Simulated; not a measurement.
Born–Oppenheimer molecular dynamics of CH₂FOSi (6 atoms, charge 0, multiplicity 2). It starts at the highest image of a converged band. Of that band: The profile has 2 maxima (images 3, 5) with wells between them (image 4): this band takes more than one step, which may be the mechanism or a detour left from its start path. Neighbouring images differ by up to 1.5 eV, so the band resolves the path poorly. A vibrational analysis at the climbing image gives one clearly imaginary mode, 1936i cm⁻¹: a first-order saddle point.

These are results of an electronic-structure code, UKS CAM-B3LYP-D4/cc-pVDZ, not measurements.

```yaml
ensemble: NVE (velocity Verlet)
time_step: 0.5 fs
steps_asked: 200
starting_velocities_drawn_for: 300 K
seed: 7350
```

Frames 1 fs apart, positions in Å, forces in eV/Å.

Velocities at 65.0 fs (Å/ps):

```
O -6.38 3.48 0.85
C 13.35 -8.08 21.71
Si -3.45 2.90 -9.20
F 2.65 -1.39 1.43
H 29.30 -5.42 -2.45
H -41.08 -8.31 -40.02
```

```xyz
6
Properties=species:S:1:pos:R:3:forces:R:3 time_fs=65.0 energy_less_start_eV=-0.720 T=1693
O 0.192 0.214 -1.250 1.46 -1.46 -2.78
C -0.649 0.176 -0.402 0.98 3.25 2.51
Si 0.148 0.133 1.365 -1.47 0.99 -0.96
F 1.787 0.235 1.229 -0.23 -0.92 0.59
H -1.247 1.158 -0.436 -1.56 -1.28 0.13
H -0.784 -0.299 2.457 0.82 -0.59 0.51
6
Properties=species:S:1:pos:R:3:forces:R:3 time_fs=66.0 energy_less_start_eV=-0.697 T=1648
O 0.186 0.217 -1.250 1.60 -1.59 -2.76
C -0.635 0.170 -0.379 0.89 3.29 1.89
Si 0.145 0.136 1.356 -1.18 0.93 -0.58
F 1.789 0.233 1.230 -0.40 -0.93 0.61
H -1.225 1.147 -0.437 -1.78 -1.14 0.35
H -0.821 -0.310 2.420 0.88 -0.55 0.49
6
Properties=species:S:1:pos:R:3:forces:R:3 time_fs=67.0 energy_less_start_eV=-0.720 T=1693
O 0.181 0.219 -1.251 1.52 -1.66 -2.49
C -0.621 0.166 -0.355 0.88 3.23 0.99
Si 0.141 0.140 1.346 -0.83 0.84 -0.09
F 1.792 0.231 1.232 -0.57 -0.94 0.63
H -1.221 1.125 -0.436 -1.93 -0.98 0.51
H -0.849 -0.326 2.387 0.93 -0.49 0.45
6
Properties=species:S:1:pos:R:3:forces:R:3 time_fs=68.0 energy_less_start_eV=-0.784 T=1816
O 0.177 0.220 -1.254 1.25 -1.64 -2.00
C -0.605 0.164 -0.330 0.87 3.11 -0.16
Si 0.136 0.143 1.337 -0.39 0.74 0.52
F 1.794 0.229 1.234 -0.74 -0.93 0.64
H -1.235 1.093 -0.429 -1.97 -0.87 0.61
H -0.869 -0.347 2.358 0.98 -0.42 0.40
6
Properties=species:S:1:pos:R:3:forces:R:3 time_fs=69.0 energy_less_start_eV=-0.875 T=1992
O 0.173 0.220 -1.259 0.87 -1.54 -1.36
C -0.590 0.165 -0.305 0.75 3.00 -1.52
Si 0.132 0.147 1.327 0.14 0.64 1.25
F 1.795 0.226 1.237 -0.91 -0.90 0.64
H -1.267 1.053 -0.417 -1.85 -0.85 0.64
H -0.879 -0.372 2.333 1.01 -0.34 0.35
6
Properties=species:S:1:pos:R:3:forces:R:3 time_fs=70.0 energy_less_start_eV=-0.977 T=2189
O 0.171 0.220 -1.264 0.43 -1.37 -0.66
C -0.573 0.168 -0.281 0.40 2.94 -3.00
Si 0.127 0.151 1.319 0.75 0.52 2.07
F 1.797 0.222 1.240 -1.07 -0.86 0.65
H -1.318 1.004 -0.398 -1.53 -0.97 0.62
H -0.880 -0.400 2.312 1.01 -0.26 0.32
6
Properties=species:S:1:pos:R:3:forces:R:3 time_fs=71.0 energy_less_start_eV=-1.069 T=2366
O 0.168 0.218 -1.270 0.01 -1.14 0.02
C -0.556 0.174 -0.260 -0.22 2.89 -4.51
Si 0.123 0.156 1.310 1.43 0.41 2.96
F 1.797 0.218 1.243 -1.20 -0.81 0.66
H -1.382 0.947 -0.374 -0.98 -1.17 0.57
H -0.871 -0.431 2.293 0.97 -0.19 0.30
6
Properties=species:S:1:pos:R:3:forces:R:3 time_fs=72.0 energy_less_start_eV=-1.135 T=2493
O 0.166 0.215 -1.275 -0.36 -0.87 0.60
C -0.540 0.182 -0.243 -1.08 2.79 -5.89
Si 0.119 0.160 1.303 2.12 0.32 3.85
F 1.797 0.214 1.246 -1.30 -0.75 0.67
H -1.456 0.878 -0.344 -0.27 -1.36 0.47
H -0.853 -0.464 2.278 0.90 -0.13 0.30
6
Properties=species:S:1:pos:R:3:forces:R:3 time_fs=73.0 energy_less_start_eV=-1.173 T=2568
O 0.163 0.213 -1.280 -0.65 -0.60 1.02
C -0.524 0.192 -0.230 -2.03 2.55 -6.98
Si 0.117 0.165 1.297 2.76 0.25 4.65
F 1.797 0.209 1.250 -1.36 -0.68 0.67
H -1.533 0.796 -0.310 0.49 -1.42 0.33
H -0.826 -0.497 2.265 0.79 -0.09 0.30
6
Properties=species:S:1:pos:R:3:forces:R:3 time_fs=74.0 energy_less_start_eV=-1.199 T=2618
O 0.160 0.209 -1.285 -0.85 -0.33 1.25
C -0.510 0.205 -0.223 -2.91 2.12 -7.62
Si 0.114 0.169 1.293 3.28 0.22 5.27
F 1.796 0.204 1.254 -1.36 -0.60 0.66
H -1.605 0.701 -0.272 1.19 -1.32 0.13
H -0.792 -0.532 2.256 0.65 -0.08 0.31
6
Properties=species:S:1:pos:R:3:forces:R:3 time_fs=75.0 energy_less_start_eV=-1.234 T=2686
O 0.156 0.206 -1.289 -0.95 -0.08 1.26
C -0.498 0.219 -0.222 -3.59 1.52 -7.70
Si 0.114 0.174 1.290 3.61 0.24 5.60
F 1.794 0.199 1.259 -1.31 -0.53 0.64
H -1.666 0.593 -0.234 1.73 -1.05 -0.10
H -0.751 -0.567 2.249 0.51 -0.09 0.31
6
Properties=species:S:1:pos:R:3:forces:R:3 time_fs=76.0 energy_less_start_eV=-1.294 T=2802
O 0.152 0.203 -1.292 -0.93 0.14 1.03
C -0.489 0.234 -0.227 -4.02 0.79 -7.15
Si 0.114 0.179 1.290 3.72 0.31 5.60
F 1.791 0.193 1.264 -1.20 -0.46 0.61
H -1.710 0.475 -0.196 2.07 -0.67 -0.37
H -0.706 -0.604 2.245 0.37 -0.12 0.28
```

Of the whole run (100 fs, mean temperature of the second half 2728 K): The conserved energy stayed within 0.39 meV per atom of its start (net change -0.032 meV per atom), so the integration is sound. The system heated up, since it started high on the potential surface and ran downhill. A run of 0.1 ps of so small a system gives no equilibrium averages.

Time of the run: 6.3 min on 2 threads of Arm Neoverse V2, on a shared host, peak memory 0.19 GiB.
